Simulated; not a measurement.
```yaml
crystal:
  periodic: [false, false, false]
  atoms:
    - {symbol: N, position_ang: [-1.026109, -0.071038, -0.679614]}
    - {symbol: Sn, position_ang: [0.585832, 0.966366, 0.047484]}
    - {symbol: O, position_ang: [1.241640, -0.827838, 0.599642]}
    - {symbol: Sb, position_ang: [-0.296691, -1.891602, -0.050821]}
    - {symbol: H, position_ang: [-1.188193, -0.012131, -1.678896]}
    - {symbol: H, position_ang: [0.233167, 1.937683, 1.404009]}
    - {symbol: H, position_ang: [1.593694, 1.735418, -1.098970]}
    - {symbol: H, position_ang: [-1.143332, -1.836859, 1.457177]}
basis:
  gaussian: {orbitals: def2-SVPD, fitting: {mean_field: cc-pVTZ-jkfit}}
total_charge: 1
magnetization: {spin_polarized: true, initial_magnetization: 1}
hamiltonian: {xc: {name: HF}}
correlation: {method: mp2, frozen_orbitals: {N: 0}}
```

```sh
$ dft run in.yaml --threads 4 --pin off --events-out ev --progress --plain --max-ram 10444MiB
```

Q: How does the program answer? (Estimate.)

A: The calculation gave: The input was rejected before any iteration.
```
Functional definition: HF
Error: "frozen_orbitals" has no count for Sn
```
